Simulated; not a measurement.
Worked example: the step energy

An elementary step of C₂H₁₀OSi, closed shell (C₂H₈Si (C[SiH2]C) + H₂O → CH₆OSi ([CH3][SiH2][OH]) + CH₄; Si–C, H–O broken or loosened, Si–O, C–H formed or tightened). “Start” and “end” are the PBE0-D4/def2-TZVP structures reached by relaxing down either side of its saddle point, with the molecules still in contact.

Computed with an electronic-structure code (basis: def2-TZVPP and def2-QZVPP); correlated methods freeze the cores.

Energies in eV:

| quantity | end | start |
| --- | --- | --- |
| Hartree–Fock, triple zeta (X = 3) | -12122.37815 | -12121.23132 |
| Hartree–Fock, quadruple zeta (X = 4) | -12122.85240 | -12121.69447 |
| MP2 correlation, X = 3 | -20.45820 | -20.65377 |
| MP2 correlation, X = 4 | -21.90069 | -22.10756 |
| CCSD(T) correlation, X = 3 | -22.64712 | -22.85568 |

Question: Work out the step energy at the basis limit: extrapolate Hartree–Fock as E(X) = E∞ + A exp(−7.88 √X) and the MP2 correlation as E(X) = E∞ + B X^−2.97 (the exponents that Neese and Valeev fitted for def2-TZVPP and QZVPP), then add CCSD(T) − MP2 in triple zeta.

Answer: Each step is linear, so take the differences first (end − start): Hartree–Fock -1.14683 (X = 3) and -1.15793 (X = 4); MP2 correlation 0.19557 and 0.20687; CCSD(T) correlation 0.20856.
Two points give E∞ = E(4) + w [E(4) − E(3)], with w = 1/(exp(7.88 (2 − √3)) − 1) = 0.1377 for Hartree–Fock and w = 1/((4/3)^2.97 − 1) = 0.7407 for the correlation.
Hartree–Fock: -1.15793 + 0.1377 × (-0.01110) = -1.1595 eV.
MP2 correlation: 0.20687 + 0.7407 × 0.01130 = 0.2152 eV.
CCSD(T) − MP2: 0.20856 − 0.19557 = 0.0130 eV.
Sum: -1.1595 + 0.2152 + 0.0130 = -0.9313 eV, or -21.48 kcal/mol. Plain CCSD(T) in triple zeta gives -0.9383 eV, so the larger basis shifts the result by 0.0070 eV.

T1 diagnostic: at most 0.011.

Labels in which every atom is bracketed show which atoms are joined, not bond orders.

For scale, one of the runs: CCSD(T)/def2-TZVPP, 275 basis functions, launched by `dft run in.yaml --threads 8 --pin off --events-out ev --progress --plain --max-ram 19148MiB`. Hardware: 8 CPU threads of an Arm Neoverse V2, shared host. Wall time 91 s; peak host memory 7.6 GiB.
